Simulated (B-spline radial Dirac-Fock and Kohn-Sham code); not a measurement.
Model: Dirac-Fock (average of configuration) total-energy differences with a finite nucleus, the Breit interaction including its frequency dependence, and self-energy and vacuum-polarisation corrections. Program: an atomic code on a B-spline grid. Electron correlation is not included.

**Question.** Identify the element and charge state from the binding energies below (tabulated ground configuration; the least bound level is included).

```tsv
level	binding energy (eV)
K	68059.9
L1	13924.0
L2	13401.8
L3	12213.0
M2	4790.8
M3	4510.6
M4,5	4141.7
```

**Answer.** Hf⁴⁷⁺: Z = 72 with 25 electrons, [Ar] 3d7. The hydrogen-like estimate √(E/Ry) = 70.7 for the K level lies 1.3 below Z (screening lowers it, relativity raises it); the outermost level, at 4141.7 eV, fixes the charge.

**Question.** Identify the element and charge state from the binding energies below (tabulated ground configuration; the least bound level is included).

```
level  binding energy (eV)
   3s               6649.9
3p1/2               6298.9
3d3/2               4954.2
4p1/2               2513.2
4p3/2               2284.8
4d3/2               2030.2
   4f               1673.6
```

**Answer.** Th³⁸⁺: Z = 90 with 52 electrons, [Kr] 4d10 4f6.

**Question.** An atom or ion in its tabulated ground configuration has these computed binding energies (the last is its least bound level). Which is it?

| level | binding energy (eV) |
| --- | --- |
| L3 | 13120.1 |
| M2 | 3872.7 |
| M3 | 3412.9 |
| M4 | 2939.5 |
| N1 | 1294.2 |
| N6 | 558.5 |
| O1 | 523.9 |

**Answer.** Tl¹⁹⁺: Z = 81 with 62 electrons, [Kr] 4d10 4f14 5s2.

**Question.** Identify the element and charge state from the binding energies below (tabulated ground configuration; the least bound level is included).

| level | binding energy (eV) |
| --- | --- |
| K | 28854.0 |
| L1 | 5135.9 |
| L2 | 4835.8 |
| L3 | 4626.3 |
| M1 | 1622.9 |
| M3 | 1459.1 |
| M4,5 | 1260.8 |

**Answer.** In²⁴⁺: Z = 49 with 25 electrons, [Ar] 3d7. The hydrogen-like estimate √(E/Ry) = 46.1 for the K level lies 2.9 below Z (screening lowers it, relativity raises it); the outermost level, at 1260.8 eV, fixes the charge.
